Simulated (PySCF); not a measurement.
# Finite-field polarisability of Si⁻ (silicon, charge -1)

[Ne] 3s2 3p3, high-spin 4S determinant. Calculation: PySCF 2.14, in dyall-av3z; scalar relativity by spin-free X2C-1e. Frozen: [Ne]. Energy changes in a uniform field (μhartree):

```tsv
axis	F (au)	HF	MP2	CCSD	CCSD(T)
x	0.0013	-96.634	-96.409	-97.994	-99.423
x	0.0026	-387.647	-386.482	-392.949	-398.661
```

Task: Derive α along x at CCSD(T) from the two fields.

Result: With ΔE = −αF²/2 − γF⁴/24, α = −(16 ΔE(F) − ΔE(2F))/(6F²) = 117.6 bohr³.

Task: And the mean polarisability at each level?

Result: HF 114.3, MP2 114.0, CCSD 115.9, CCSD(T) 117.6 bohr³.

The polarisability of an anion needs two sets of diffuse s and p functions; this basis lacks them, so these values show the method and not the converged property.
